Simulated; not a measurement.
Reactions of BGeH7Si, SMILES `B[SiH2][GeH3]`.

Computed with an electronic-structure code on PBE0-D4/def2-TZVP structures; ΔE is electronic, products minus reactants. CCSD(T)/CBS adds triple-zeta CCSD(T) − MP2 to the extrapolated MP2 energy (def2 sets, frozen cores). This one scheme is used for every species. Functionals use def2-TZVPP. def2 core potentials past Kr. For Ga, Ge, Sn outer-core shells are correlated without core-valence functions, which leaves a few kJ/mol of doubt a bond. Scalar relativity is left out up to krypton. Each species was taken in one conformer, which may not be the lowest.

```json
{"reaction": "`B[SiH2][GeH3]` + `N[SiH2][SiH2][SiH3]` → `[SiH3][SiH2][SiH2][SiH2][GeH3]` + `BN`", "CCSD(T)/CBS(def2) (eV)": "-1.45"}
{"reaction": "`B[SiH2][GeH3]` + `N=CO` → `BOC=N` + `[SiH3][GeH3]`", "CCSD(T)/CBS(def2) (eV)": "-1.31"}
{"reaction": "`B[SiH2][GeH3]` + `BSC=C` → `BSB` + `C=C[SiH2][GeH3]`", "CCSD(T)/CBS(def2) (eV)": "-1.17"}
{"reaction": "`B[SiH2][GeH3]` + `N=[CH][GaH][OH]` → `B[SiH2]C=N` + `[OH][GaH][GeH3]`", "CCSD(T)/CBS(def2) (eV)": "?"}
{"reaction": "`B[SiH2][GeH3]` + `N=C(N)F` → `BNC(=N)F` + `[SiH3][GeH3]`", "CCSD(T)/CBS(def2) (eV)": "?"}
{"reaction": "`B[SiH2][GeH3]` + `O=C[NH][SnH2][OH]` → `B[SiH]([GeH3])C=O` + `[NH2][SnH2][OH]`", "CCSD(T)/CBS(def2) (eV)": "0.98"}
{"reaction": "`B[SiH2][GeH3]` + ethanol → `B[SiH2]OCC` + GeH₄", "CCSD(T)/CBS(def2) (eV)": "-0.60"}
{"reaction": "`B[SiH2][GeH3]` + `[NH2][AlH2]` → `[AlH2][NH][SiH2][GeH3]` + BH₃", "CCSD(T)/CBS(def2) (eV)": "-0.59"}
{"reaction": "`B[SiH2][GeH3]` + NH₃ → `N[SiH2][GeH3]` + BH₃", "CCSD(T)/CBS(def2) (eV)": "-0.46"}
{"reaction": "`B[SiH2][GeH3]` + `C=N` → `B[SiH2]N=C` + GeH₄", "CCSD(T)/CBS(def2) (eV)": "?"}
```

Problem. Fill in the missing values. (Best estimate.)

Solution. Computed: `B[SiH2][GeH3]` + `N=[CH][GaH][OH]` → `B[SiH2]C=N` + `[OH][GaH][GeH3]`: -0.20 eV; `B[SiH2][GeH3]` + `N=C(N)F` → `BNC(=N)F` + `[SiH3][GeH3]`: -1.44 eV; `B[SiH2][GeH3]` + `C=N` → `B[SiH2]N=C` + GeH₄: -0.05 eV.

Largest T1 diagnostic: 0.016, for `O=C[NH][SnH2][OH]`.

Wall times of runs on species here (4 to 17 atoms): PBE0-D4/def2-TZVPP single point (28 runs), 0.45 to 4.1 s each on 2 to 4 threads, plus one NVIDIA H100 GPU for one of the runs; PBE0-D4/def2-TZVP vibrational analysis (23 runs), 3.5 s to 3.8 min each on 2 to 4 threads. They ran on various AMD EPYC, Arm Neoverse and Intel Xeon processors (where recorded). Some hosts and some GPUs were shared, so the times are rough. The program was a development build.
